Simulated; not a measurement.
Reactions of C₂H₄AlFSi, SMILES `[F][Al]1[CH]=[C]1[SiH3]`.

Gas-phase electronic energies from the program, PBE0-D4/def2-TZVP geometries. CCSD(T)/CBS adds triple-zeta CCSD(T) − MP2 to the extrapolated MP2 energy (def2 sets, frozen cores). This one scheme is used for every species. One conformer a species, not always the lowest.

Task: Order these by ΔE at CCSD(T)/CBS, lowest first. (Estimate.)
A. `[F][Al]1[CH]=[C]1[SiH3]` + `CO[SiH3]` → `CO[SiH2][SiH3]` + `[F][Al]1[CH]=[CH]1`
B. `[F][Al]1[CH]=[C]1[SiH3]` + `C#CN` → `C#CN[SiH3]` + `[F][Al]1[CH]=[CH]1`
C. `[F][Al]1[CH]=[C]1[SiH3]` + `O[SiH2][SiH2]O` → `O[SiH2][SiH2]O[SiH3]` + `[F][Al]1[CH]=[CH]1`
D. `[F][Al]1[CH]=[C]1[SiH3]` + CH₃OH → `CO[SiH3]` + `[F][Al]1[CH]=[CH]1`

Result: C (-0.93 eV), D (-0.76 eV), B (-0.39 eV), A (+0.17 eV).

Largest T1 diagnostic: 0.014, for `[F][Al]1[CH]=[CH]1`.

Wall times of runs on species here: PBE0-D4/def2-TZVP vibrational analysis (9 runs), 15 s to 4 min each. They ran on 2 to 4 threads of AMD EPYC 7B13 or Arm Neoverse V1 (where recorded). Some shared hosts; development build.
